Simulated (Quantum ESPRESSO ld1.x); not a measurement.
Results of a calculation; reference values are marked as such.
U IV, 89 electrons, occupied as [Rn] 5f3.

Code: ld1.x of Quantum ESPRESSO 7.5. Model: scalar-relativistic Kohn-Sham, exchange-only LDA, spin-polarised, spherical densities, point nucleus; open shells are filled with parallel spins first.

Energy parts (eV):
total: -760670.5
kinetic: 895805.3
electron-nucleus: -1925441.8
Hartree: 281149.4
exchange: -12183.4

Orbitals (lengths in bohr, moments of r in powers of bohr):
orbital  occ.  eigenvalue (eV)      <r^2>       <r^4>
1s up       1      -116044.058  0.0002615   1.955e-07
1s down     1      -116044.060  0.0002615   1.955e-07
2s up       1       -21714.874   0.003909  0.00002679
2s down     1       -21714.864   0.003909  0.00002679
2p up       3       -18038.504   0.003498  0.00002443
2p down     3       -18038.496   0.003498  0.00002443
3s up       1        -5497.629    0.02505   0.0009462
3s down     1        -5497.367    0.02505   0.0009462
3p up       3        -4477.803    0.02688    0.001130
3p down     3        -4477.533    0.02688    0.001130
3d up       5        -3594.865    0.02238   0.0008720
3d down     5        -3594.649    0.02237   0.0008719
4s up       1        -1415.499     0.1157     0.01916
4s down     1        -1415.298     0.1157     0.01916
4p up       3        -1082.512     0.1353     0.02668
4p down     3        -1082.327     0.1353     0.02668
4d up       5         -748.288     0.1477     0.03357
4d down     5         -748.086     0.1476     0.03354
4f up       7         -393.782     0.1474     0.03884
4f down     7         -393.494     0.1473     0.03875
5s up       1         -331.641     0.4972      0.3468
5s down     1         -330.629     0.4959      0.3448
5p up       3         -228.611     0.6347      0.5760
5p down     3         -227.284     0.6324      0.5717
5d up       5         -120.677     0.8896       1.198
5d down     5         -118.998     0.8856       1.188
5f up       3          -25.148      2.421       11.78
5f down     0          -23.318      2.517       13.09
6s up       1          -70.034      2.386       8.106
6s down     1          -68.116      2.407       8.275
6p up       3          -44.923      3.558       18.46
6p down     3          -43.340      3.623       19.23

The highest occupied level is 5f up at -25.148 eV. For comparison, the ionisation energy in NIST's Atomic Spectra Database is 37 eV (measured). In exact Kohn-Sham theory the highest level is minus the ionisation energy, but local and semilocal functionals leave it too shallow, through self-interaction and a potential that decays too fast; potentials with the right tail come closer. The density falls to 0.001 e/bohr^3 at r = 3.61 bohr. Summed over all electrons, <r^2> = 52.32 bohr^2, which gives a Langevin (diamagnetic) susceptibility term of -41.4 x 10^-6 cm^3/mol.

Beside tabulated values, note that scalar-relativistic runs lack spin-orbit coupling.

The run behind this needed 1.1 s of wall time on one thread (processor not recorded).
